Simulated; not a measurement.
Kinetic energies: the exact non-interacting value of the Kohn-Sham orbitals and orbital-free approximations, in hartree. Species: Ru29+ [Ne] 3s2 3p3; Fr [Rn] 7s1. All-electron calculation, non-relativistic Kohn-Sham, exchange-only B88, spin-polarised, spherical densities, point nucleus. Program: a radial shooting solver on a logarithmic mesh with Libxc functionals. Every spin shell is full or empty, so the densities are truly spherical. Functionals are evaluated on that one density, not self-consistently.

\begin{tabular}{lrr}
functional & Ru29+ & Fr \\ \hline
exact & 3832.01 & 22475.9 \\
Thomas-Fermi & 3576.4 & 21470 \\
TF + vW & 5554.6 & 29203 \\
TF + vW/9 & 3796.2 & 22329 \\
LC94 & 3823.9 & 22485 \\
APBEK & 3827.2 & 22490 \\
Perdew 92 & 3796.6 & 22330 \\
Thakkar & 3808.3 & 22299 \\
Pearson & 3772.6 & 22297 \\
LKT & 4781.8 & 25943 \\
DePristo-Kress & 3820.7 & 22434 \\
\end{tabular}

Timing: of two timed runs behind this, the shorter took 0.27 s of wall time and the longer 0.67 s, on one thread (processor not recorded).
